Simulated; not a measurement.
CdC2N2⁺, that is Cd(CN)2 with one electron fewer. The state is a doublet with charge 1. Geometry r2SCAN-D4/def2-SVP, that of the neutral singlet.

```xyz
5

Cd   -0.006    0.004   -0.001
C     0.393    0.208   -1.992
N     0.627    0.321   -3.129
C    -0.398   -0.204    1.991
N    -0.615   -0.329    3.131
```

In the def2 sets Cd takes a core potential; there is no spin–orbit coupling.

Task: Estimate the α-spin orbital energies around the gap (eV) with PBE-D4/def2-TZVP, r2SCAN-D4/def2-TZVP, PBE0-D4/def2-TZVP.

Result: 
| orbital | PBE-D4/def2-TZVP | r2SCAN-D4/def2-TZVP | PBE0-D4/def2-TZVP |
| --- | --- | --- | --- |
| HOMO−5 | -15.70 | -16.09 | -17.21 |
| HOMO−4 | -15.55 | -15.96 | -17.04 |
| HOMO−3 | -15.01 | -15.38 | -16.65 |
| HOMO−2 | -15.01 | -15.37 | -16.57 |
| HOMO−1 | -14.84 | -15.19 | -16.45 |
| HOMO | -14.84 | -15.18 | -16.39 |
| LUMO | -8.39 | -8.31 | -7.72 |
| LUMO+1 | -8.39 | -8.16 | -7.47 |
| LUMO+2 | -7.51 | -7.26 | -6.58 |
| LUMO+3 | -6.67 | -6.65 | -5.84 |
| LUMO+4 | -6.66 | -6.39 | -5.40 |
| LUMO+5 | -4.56 | -4.23 | -3.74 |
| β HOMO | -14.66 | -14.67 | -14.97 |
| β LUMO | -14.44 | -14.42 | -14.04 |

Wall-clock times with 5 atoms in the input: PBE-D4/def2-TZVP single point, 6 s; PBE0-D4/def2-TZVP single point, 8.5 s; r2SCAN-D4/def2-TZVP single point, 20 s. They ran on 4 threads of Arm Neoverse V2. The times give a sense of scale, and aren't a controlled comparison. The hosts were shared with other jobs. The program was a development build.
